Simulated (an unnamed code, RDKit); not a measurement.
System: C₃H₆S, charge 0, multiplicity 1. SMILES: C1CSC1

Atoms: C1, C2, S3, C4, H5, H6, H7, H8, H9, H10. Bonds: C1-C2, C1-C4, C1-H5, C1-H6, C2-S3, C2-H7, C2-H8, S3-C4, C4-H9, C4-H10.

Optimised bond lengths (Å) and angles (degrees) at several levels: MMFF94 with RDKit; UFF with RDKit; B3LYP-D3(BJ)/def2-TZVP with the unnamed code.

| coordinate | MMFF94 | UFF | B3LYP-D3(BJ)/def2-TZVP |
|---|---|---|---|
| C1-C2 | 1.548 | 1.517 | ___ |
| C1-H5 | 1.095 | 1.112 | ___ |
| C1-H6 | 1.099 | 1.112 | ___ |
| C2-S3 | 1.824 | 1.819 | ___ |
| C2-H7 | 1.093 | 1.111 | ___ |
| S3-C4 | 1.824 | 1.819 | ___ |
| C2-C1-C4 | 92.5 | 94.0 | ___ |
| C2-C1-H5 | 114.8 | 112.1 | ___ |

**Question.** Fill in the missing entries.

**Answer.** 
- C1-C2, B3LYP-D3(BJ)/def2-TZVP: 1.540
- C1-H5, B3LYP-D3(BJ)/def2-TZVP: 1.091
- C1-H6, B3LYP-D3(BJ)/def2-TZVP: 1.090
- C2-S3, B3LYP-D3(BJ)/def2-TZVP: 1.849
- C2-H7, B3LYP-D3(BJ)/def2-TZVP: 1.088
- S3-C4, B3LYP-D3(BJ)/def2-TZVP: 1.849
- C2-C1-C4, B3LYP-D3(BJ)/def2-TZVP: 96.5
- C2-C1-H5, B3LYP-D3(BJ)/def2-TZVP: 115.3
